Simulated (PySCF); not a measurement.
As₂Ga₂H₈, neutral, multiplicity 1.

```xyz
12

Ga     0.7973     1.0426     0.0454
Ga    -0.7973    -1.0426     0.0454
As     0.2236    -3.2554    -0.0990
H      1.5605    -2.7123     0.4410
H     -0.2696    -3.5770     1.3268
H      0.0000     0.0000     1.2322
H      2.3219     0.6558     0.0482
As    -0.2236     3.2554    -0.0990
H     -1.5605     2.7123     0.4410
H      0.2696     3.5770     1.3268
H     -2.3219    -0.6558     0.0482
H      0.0000     0.0000    -1.1436
```
Charge 0, spin multiplicity 1.

The structure is a stationary point at PBE-D3(BJ)/def2-SVP. The isomer is the one that the SMILES or the coordinates give; other isomers of the formula were not compared.

The numbers are results of PySCF with B3LYP/pcSseg-1, not measurements. Non-relativistic, no solvent.

Problem. Give the absolute GIAO shielding of each atom: isotropic value and principal components (ppm). (Estimate from the structure and the level; the computed values follow.)

Solution. 
```tsv
atom	σ(iso)	σ11	σ22	σ33	span
Ga1	1387.1	1199.6	1380.3	1581.4	381.8
Ga2	1387.1	1199.6	1380.3	1581.4	381.8
As3	1902.7	1796.2	1887.7	2024.1	227.9
H4	29.3	21.6	26.1	40.3	18.8
H5	29.5	22.7	24.5	41.3	18.6
H6	27.7	20.3	29.4	33.4	13.1
H7	26.1	19.4	21.9	36.9	17.5
As8	1902.7	1796.2	1887.7	2024.1	227.9
H9	29.3	21.6	26.1	40.3	18.8
H10	29.5	22.7	24.5	41.3	18.6
H11	26.1	19.4	21.9	36.9	17.5
H12	28.4	20.9	30.4	34.0	13.1
```
